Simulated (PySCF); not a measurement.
All of these have the formula C7H10. Theory: TDDFT CAM-B3LYP/def2-SVPD, vertical, gas phase, core orbitals frozen in the response (PySCF). Geometries: GFN2-xTB; one conformer of each isolated species. Triplets are in the Tamm–Dancoff approximation. 'Strongest' means the level of largest summed f among the lowest 8 singlets; it needn't be the same kind of state in each.

Question: Rank by computed energy of the strongest computed level, lowest first.
A. `C=CC(C=C)C=C`
B. `C1=C[C@H]2CC[C@@H]1C2`
C. `C=CC(=C)C(=C)C`
D. `C=C/C=C/C(=C)C`
E. `C=CC/C=C\C=C`

Answer: D (4.97 eV), E (5.65 eV), C (6.08 eV), B (6.66 eV), A (6.84 eV).

```tsv
SMILES	strongest (eV)	gap (eV)	HOMO (eV)	first f ≥ 0.01 (nm)	f (S1)	f (strongest)	S1 mainly
C=C/C=C/C(=C)C	4.97	7.10	-7.37	249	1.051	1.05	H→L (98%)
C=C/C=C\CC=C	5.65	8.03	-7.82	219	0.887	0.89	H→L (97%)
C=CC(=C)C(=C)C	6.08	8.18	-7.92	222	0.231	0.31	H→L (76%)
C1=C[C@H]2CC[C@@H]1C2	6.66	9.63	-8.18	186	0.126	0.13	H→L+1 (95%)
C=CC(C=C)C=C	6.84	9.58	-8.76	182	0.114	0.37	H-1→L (94%)
```

H and L stand for HOMO and LUMO.

- `C=C/C=C/C(=C)C`: Löwdin shares by element: HOMO carbon 67% or more (atoms not listed hold the other 33%); LUMO carbon 64% or more (atoms not listed hold the other 36%).
- `C=C/C=C\CC=C`: Löwdin shares by element: HOMO carbon 81% or more (atoms not listed hold the other 19%); LUMO carbon 70% or more (atoms not listed hold the other 30%).
- `C=CC(=C)C(=C)C`: Löwdin shares by element: HOMO carbon 77% or more (atoms not listed hold the other 23%); LUMO carbon 79% or more (atoms not listed hold the other 21%).
- `C1=C[C@H]2CC[C@@H]1C2`: Löwdin shares by element: HOMO carbon 75% or more (atoms not listed hold the other 25%); LUMO (one of a set within 0.03 eV) carbon 23% or more, hydrogen 7% or more (atoms not listed hold the other 70%).
- `C=CC(C=C)C=C`: Löwdin shares by element: HOMO carbon 66% or more (atoms not listed hold the other 34%); LUMO carbon 55% or more (atoms not listed hold the other 45%).

Cost: 5 timed runs behind this (TDDFT CAM-B3LYP/def2-SVPD; inputs of 17 atoms) took 38 to 70 s of wall time each (median 43 s), on one thread (processor not recorded).
